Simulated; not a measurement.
# Nudged elastic band run: CH3AgS

Input:

```yaml
crystal:
  periodic: [false, false, false]
  atoms:
    - { symbol: C, position_ang: [-0.383993, 0.384227, -0.29324] }
    - { symbol: S, position_ang: [0.015985, -1.374573, 0.013878] }
    - { symbol: Ag, position_ang: [1.898071, -1.295325, 1.36605] }
    - { symbol: H, position_ang: [-1.279285, 0.384235, -0.935272] }
    - { symbol: H, position_ang: [0.419399, 0.910317, -0.829072] }
    - { symbol: H, position_ang: [-0.627977, 0.92712, 0.631456] }
basis:
  gaussian: { orbitals: def2-SVP }
hamiltonian:
  xc: r2scan
  dispersion: d4
neb:
  order_check: false
  images: 5
  f_tol: 0.05
  max_iterations: 54
  optimiser: fire
  climbing: true
  final_atoms:
    - { symbol: C, position_ang: [-0.38434504, 0.43355858, -0.20748297] }
    - { symbol: S, position_ang: [0.01079886, -0.71704518, 1.15910005] }
    - { symbol: Ag, position_ang: [1.90249068, -1.83747353, 0.42187443] }
    - { symbol: H, position_ang: [-0.61841566, -0.09157609, -1.14489248] }
    - { symbol: H, position_ang: [0.4166684, 1.16591761, -0.38466314] }
    - { symbol: H, position_ang: [-1.28499724, 0.98261962, 0.10986412] }
  initial_path:
    images:
      - { positions_ang: [[-0.383993, 0.384227, -0.29324], [0.015985, -1.374573, 0.013878], [1.898071, -1.295325, 1.36605], [-1.279285, 0.384235, -0.935272], [0.419399, 0.910317, -0.829072], [-0.627977, 0.92712, 0.631456]] }
      - { positions_ang: [[-0.40376878, 0.40512607, -0.28788025], [0.08193379, -1.22635566, 0.20364142], [1.96335267, -1.50721274, 1.28066887], [-1.21482098, 0.30168527, -0.98885077], [0.39149266, 0.96784899, -0.80754541], [-0.77598936, 0.99490907, 0.55376616]] }
      - { positions_ang: [[-0.42354456, 0.42602513, -0.28252051], [0.14788257, -1.07813832, 0.39340483], [2.02863434, -1.71910047, 1.19528773], [-1.15035695, 0.21913553, -1.04242954], [0.36358632, 1.02538099, -0.78601883], [-0.92400172, 1.06269814, 0.47607631]] }
      - { positions_ang: [[-0.44332035, 0.4469242, -0.27716076], [0.21383136, -0.92992098, 0.58316825], [2.09391601, -1.93098821, 1.1099066], [-1.08589293, 0.1365858, -1.09600831], [0.33567998, 1.08291298, -0.76449224], [-1.07201407, 1.13048721, 0.39838647]] }
      - { positions_ang: [[-0.42366191, 0.44246899, -0.25393483], [0.14615386, -0.85896238, 0.77514551], [2.03010757, -1.89981665, 0.88056254], [-0.93006718, 0.06053183, -1.11230304], [0.36267612, 1.11058119, -0.63788254], [-1.14300846, 1.08119801, 0.30221235]] }
      - { positions_ang: [[-0.40400347, 0.43801379, -0.2307089], [0.07847636, -0.78800378, 0.96712278], [1.96629912, -1.86864509, 0.65121848], [-0.77424142, -0.01552213, -1.12859776], [0.38967226, 1.1382494, -0.51127284], [-1.21400285, 1.03190882, 0.20603824]] }
      - { positions_ang: [[-0.38434504, 0.43355858, -0.20748297], [0.01079886, -0.71704518, 1.15910005], [1.90249068, -1.83747353, 0.42187443], [-0.61841566, -0.09157609, -1.14489248], [0.4166684, 1.16591761, -0.38466314], [-1.28499724, 0.98261962, 0.10986412]] }
```

Launched with:

```bash
$ dft run input.yaml --threads 1 --pin off --max-ram 2048MiB --backend cpu --events-out ev --progress --plain --runs-dir out
```

Output, in part (warnings, iteration lines, the closing report on the highest movable image, with atoms numbered from 0):

```
NEB end point (image 0): max|allowed force component| = 4.257e-3 eV/Å (the criterion of neb.relax_end_points is 1.000e-2)
NEB end point (image 6): max|allowed force component| = 3.969e-3 eV/Å (the criterion of neb.relax_end_points is 1.000e-2)
NEB iter   1: max|band force component| = 2.635e0 eV/Å  barrier→ = 0.7821 eV  barrier← = 0.7821 eV  Δτ_max = 0.0384 Å  (213 SCF iters)
NEB iter   2: max|band force component| = 1.687e0 eV/Å  barrier→ = 0.5986 eV  barrier← = 0.5986 eV  Δτ_max = 0.0630 Å  (154 SCF iters)
NEB iter   3: max|band force component| = 1.891e0 eV/Å  barrier→ = 0.5026 eV  barrier← = 0.5025 eV  Δτ_max = 0.0290 Å  (157 SCF iters)
NEB iter   4: max|band force component| = 8.542e-1 eV/Å  barrier→ = 0.4328 eV  barrier← = 0.4328 eV  Δτ_max = 0.0151 Å  (158 SCF iters)
NEB iter   5: max|band force component| = 7.411e-1 eV/Å  barrier→ = 0.4098 eV  barrier← = 0.4098 eV  Δτ_max = 0.0285 Å  (160 SCF iters)
NEB iter   6: max|band force component| = 5.548e-1 eV/Å  barrier→ = 0.3755 eV  barrier← = 0.3755 eV  Δτ_max = 0.0383 Å  (157 SCF iters)
NEB iter   7: max|band force component| = 4.606e-1 eV/Å  barrier→ = 0.3356 eV  barrier← = 0.3355 eV  CI = image 3  Δτ_max = 0.0436 Å  (157 SCF iters)
NEB iter   8: max|band force component| = 4.579e-1 eV/Å  barrier→ = 0.2998 eV  barrier← = 0.2998 eV  CI = image 3  Δτ_max = 0.0427 Å  (157 SCF iters)
NEB iter   9: max|band force component| = 4.650e-1 eV/Å  barrier→ = 0.2667 eV  barrier← = 0.2666 eV  CI = image 3  Δτ_max = 0.0455 Å  (156 SCF iters)
NEB iter  10: max|band force component| = 4.127e-1 eV/Å  barrier→ = 0.2319 eV  barrier← = 0.2318 eV  CI = image 3  Δτ_max = 0.0578 Å  (156 SCF iters)
NEB iter  11: max|band force component| = 4.414e-1 eV/Å  barrier→ = 0.1867 eV  barrier← = 0.1867 eV  CI = image 3  Δτ_max = 0.0710 Å  (155 SCF iters)
NEB iter  12: max|band force component| = 4.725e-1 eV/Å  barrier→ = 0.1369 eV  barrier← = 0.1368 eV  CI = image 3  Δτ_max = 0.0815 Å  (155 SCF iters)
NEB iter  13: max|band force component| = 2.221e-1 eV/Å  barrier→ = 0.0928 eV  barrier← = 0.0927 eV  CI = image 3  Δτ_max = 0.0873 Å  (155 SCF iters)
NEB iter  14: max|band force component| = 2.759e-1 eV/Å  barrier→ = 0.0669 eV  barrier← = 0.0669 eV  CI = image 3  Δτ_max = 0.0879 Å  (153 SCF iters)
NEB iter  15: max|band force component| = 2.939e-1 eV/Å  barrier→ = 0.0631 eV  barrier← = 0.0630 eV  CI = image 3  Δτ_max = 0.0035 Å  (153 SCF iters)
NEB iter  16: max|band force component| = 1.852e-1 eV/Å  barrier→ = 0.0609 eV  barrier← = 0.0608 eV  CI = image 3  Δτ_max = 0.0046 Å  (149 SCF iters)
NEB iter  17: max|band force component| = 2.238e-1 eV/Å  barrier→ = 0.0585 eV  barrier← = 0.0584 eV  CI = image 3  Δτ_max = 0.0022 Å  (166 SCF iters)
NEB iter  18: max|band force component| = 1.138e-1 eV/Å  barrier→ = 0.0577 eV  barrier← = 0.0577 eV  CI = image 3  Δτ_max = 0.0031 Å  (124 SCF iters)
NEB iter  19: max|band force component| = 1.286e-1 eV/Å  barrier→ = 0.0567 eV  barrier← = 0.0567 eV  CI = image 3  Δτ_max = 0.0016 Å  (128 SCF iters)
NEB iter  20: max|band force component| = 8.835e-2 eV/Å  barrier→ = 0.0564 eV  barrier← = 0.0563 eV  CI = image 3  Δτ_max = 0.0022 Å  (123 SCF iters)
NEB iter  21: max|band force component| = 1.001e-1 eV/Å  barrier→ = 0.0559 eV  barrier← = 0.0558 eV  CI = image 3  Δτ_max = 0.0010 Å  (125 SCF iters)
NEB iter  22: max|band force component| = 6.582e-2 eV/Å  barrier→ = 0.0557 eV  barrier← = 0.0557 eV  CI = image 3  Δτ_max = 0.0017 Å  (112 SCF iters)
NEB iter  23: max|band force component| = 6.111e-2 eV/Å  barrier→ = 0.0555 eV  barrier← = 0.0554 eV  CI = image 3  Δτ_max = 0.0023 Å  (122 SCF iters)
NEB iter  24: max|band force component| = 7.436e-2 eV/Å  barrier→ = 0.0552 eV  barrier← = 0.0552 eV  CI = image 3  Δτ_max = 0.0026 Å  (116 SCF iters)
NEB iter  25: max|band force component| = 3.689e-2 eV/Å  barrier→ = 0.0551 eV  barrier← = 0.0550 eV  CI = image 3  Δτ_max = 0.0000 Å  (271 SCF iters)
Total energy: -15916.10764454 eV, -584.9061676115 hartree
Atom 0 at    -0.417530     0.399101    -0.250364 Å, force    -0.002460    -0.004339    -0.009195 eV/Å
Atom 1 at    -0.203463    -1.138539     0.731001 Å, force     0.000368    -0.004075    -0.000037 eV/Å
Atom 2 at     2.086825    -1.476882     0.835210 Å, force     0.001622    -0.011619     0.008900 eV/Å
Atom 3 at    -1.027392     0.179612    -1.139815 Å, force     0.001259    -0.005899     0.006693 eV/Å
Atom 4 at     0.538495     0.819935    -0.584496 Å, force    -0.008270     0.025831    -0.008920 eV/Å
Atom 5 at    -0.934736     1.152775     0.362264 Å, force     0.007480     0.000101     0.002558 eV/Å
Dipole moment:     0.691751     0.121803    -0.113693 e Å
```

The run converged. Another band between the same ends (5 images) ends at a top of the same energy, where a vibrational analysis finds 1 clearly imaginary mode.

Final band (atoms are numbered from 1 in the order of the input):

```csv
image,path coordinate (Å),energy (eV),dihedral H5–C1–S2–Ag3 (°)
0,0.00,0.000,62
1,0.38,0.014,43
2,0.77,0.040,22
3,1.16,0.055,1
4,1.56,0.042,-21
5,1.96,0.015,-43
6,2.35,0.000,-62
```

The run took 11 min on 1 thread of Arm Neoverse V1, on a shared host, peak memory 0.16 GiB.
